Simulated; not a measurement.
`C[O][SnH2][Se]C` + NH₃ → `C[O][SnH2][NH2]` + `C[SeH]`  (ligand exchange at the Sn–Se bond)

Computed with an electronic-structure code on PBE0-D4/def2-TZVP structures; ΔE is electronic, products minus reactants. CBS: MP2 limit from def2 TZ/QZ plus the TZ coupled-cluster correction, frozen cores. This one scheme is used for every species. Elements past krypton have def2 core potentials. For Se, Sn outer-core shells are correlated without core-valence functions, which leaves a few kJ/mol of doubt a bond. Scalar relativity is left out up to krypton. Each species was taken in one conformer, which may not be the lowest.

`C[O][SnH2][Se]C`:

Z-matrix (Å, degrees):
```
C
O 1 1.403
H 1 1.100 2 112.5
H 1 1.094 2 108.3 3 118.9
H 1 1.099 2 112.3 3 -122.3
Sn 2 1.968 1 119.2 3 63.0
Se 6 2.515 2 109.7 1 48.0
H 6 1.697 2 103.7 1 168.0
H 6 1.712 2 107.0 1 -68.4
C 7 1.961 6 97.0 2 -87.1
H 10 1.088 7 110.6 6 -51.5
H 10 1.088 7 110.6 6 71.4
H 10 1.089 7 106.1 6 -169.9
```

NH₃:

Cartesian coordinates in Å:
```
N -0.165 0.002 -0.229
H -0.422 0.729 0.427
H -0.221 -0.879 0.268
H 0.809 0.147 -0.466
```

`C[O][SnH2][NH2]`:

```xyz
11

C     0.881    0.731    1.462
O    -0.459    0.787    1.045
Sn   -1.102   -0.492   -0.297
N     0.180   -0.325   -1.845
H     1.584    0.772    0.620
H     1.077    1.593    2.108
H     1.099   -0.176    2.044
H    -2.680    0.063   -0.606
H    -0.946   -2.079    0.315
H    -0.086    0.324   -2.572
H     0.451   -1.199   -2.274
```

`C[SeH]`:

Cartesian coordinates in Å:
```
C -0.248 0.460 0.158
Se 0.165 -0.992 -1.075
H -0.703 0.073 1.066
H -0.964 1.098 -0.359
H 0.647 1.035 0.385
H 1.103 -1.673 -0.175
```

```tsv
level	ΔE (kJ/mol)
SCS-MP2/def2-QZVPP	81.6
HF/CBS(def2)	73.6
```

(1) What does CCSD(T)/CBS give? (Estimate.)

Largest T1 diagnostic among the species: 0.013.

## Answers

(1) Computed: +86.1 kJ/mol. The listed levels differ from it by -4.5, -12.5 kJ/mol.

In def2-TZVPP, CCSD(T) changes the Hartree–Fock value by +3.7 kJ/mol (the triples alone add +1.8 kJ/mol) and MP2 changes it by +9.3 kJ/mol. The D4 term adds +8.4 kJ/mol with B3LYP and +5.0 kJ/mol with PBE0; it sums over pairs of atoms, weighted by their polarisabilities, and B3LYP, whose exchange is more repulsive, gets the larger term.

B3LYP here is the variant with VWN-RPA as its local correlation; programs differ in this.

CCSD(T)/CBS has its own doubt, a few kJ/mol and more with outer-core shells, so smaller differences from it don't rank the levels.

Wall times of runs on species here (4 to 13 atoms): PBE0-D4/def2-TZVPP single point (4 runs), 0.46 to 2.8 s each on 2 to 4 threads, plus one NVIDIA H100 GPU for one of the runs; CCSD(T)/def2-QZVPP single point, 10 s on 2 threads; CCSD(T)/def2-TZVPP single point (4 runs), 1.6 s to 3.2 min each on 2 to 4 threads, plus one NVIDIA H100 GPU for one of the runs; PBE0-D4/def2-TZVP vibrational analysis (3 runs), 7.5 s to 2.2 min each on 2 to 4 threads. They ran on AMD EPYC 7R13 or Arm Neoverse V2 (where recorded). Some hosts and some GPUs were shared with other jobs. The program was a development build.
